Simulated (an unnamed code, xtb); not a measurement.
One start relaxed at several levels (xtb for GFN2-xTB, else the unnamed code in def2-SVP; the unnamed code runs restricted): hexamethyldisilane (intended: SMILES C[Si](C)(C)[Si](C)(C)C), reference geometry (rough xTB geometry).

```xyz
26

C      0.3129    -2.5656    -0.0808
Si     0.2573    -0.8503     0.7674
C     -1.0382    -0.9500     2.1732
C      1.9649    -0.5612     1.5827
Si    -0.2602     0.8505    -0.7658
C     -0.3081     2.5687     0.0768
C     -1.9691     0.5683    -1.5810
C      1.0373     0.9395    -2.1705
H      1.0616    -2.5906    -0.8670
H     -0.6432    -2.8099    -0.5342
H      0.5522    -3.3582     0.6226
H     -0.8004    -1.7321     2.8889
H     -1.0956    -0.0138     2.7204
H     -2.0287    -1.1582     1.7796
H      2.2173    -1.3497     2.2861
H      2.7540    -0.5245     0.8373
H      1.9860     0.3792     2.1253
H     -0.5398     3.3602    -0.6304
H     -1.0598     2.6008     0.8598
H      0.6477     2.8086     0.5331
H     -2.0020    -0.3824    -2.1046
H     -2.7609     0.5583    -0.8378
H     -2.2076     1.3457    -2.3013
H      1.0915     0.0012    -2.7145
H      2.0279     1.1451    -1.7762
H      0.8035     1.7202    -2.8891
```
Charge 0, spin multiplicity 1.

PBE started from a stationary point reached with GFN2-xTB; PBE0 started from a stationary point reached with GFN2-xTB. Bonds are judged by distance (1.2 times the sum of covalent radii, 1.32 for bridging hydrogen, 1.5 where pieces are held stiffly; atoms across a flat four-ring of two O, N, S or halogen bridges, and doubly bridged s-block atoms, are not joined).

```
level                                                   first stationary point  lowering from it (kcal/mol)  final structure  point group  C–Si bonds (Å)  Si–Si bonds (Å)   C–H bonds (Å)  lowest mode (cm⁻¹)  rough cost (core-s, shared machine)
--------  --------------------------------------------------------------------  ---------------------------  ---------------  -----------  --------------  ---------------  --------------  ------------------  -----------------------------------
GFN2-xTB  very flat minimum (lowest mode 4 cm⁻¹; its symmetry is not resolved)                          0.0       same bonds          D3d           1.915            2.349  1.086 to 1.087                   4                                    -
PBE                                                                    minimum                          0.0       same bonds          D3d           1.906            2.371  1.110 to 1.111                  28      2000 (from a pre-relaxed start)
PBE0                                                                   minimum                          0.0       same bonds          D3d           1.894            2.362  1.102 to 1.103                  27      4000 (from a pre-relaxed start)
```
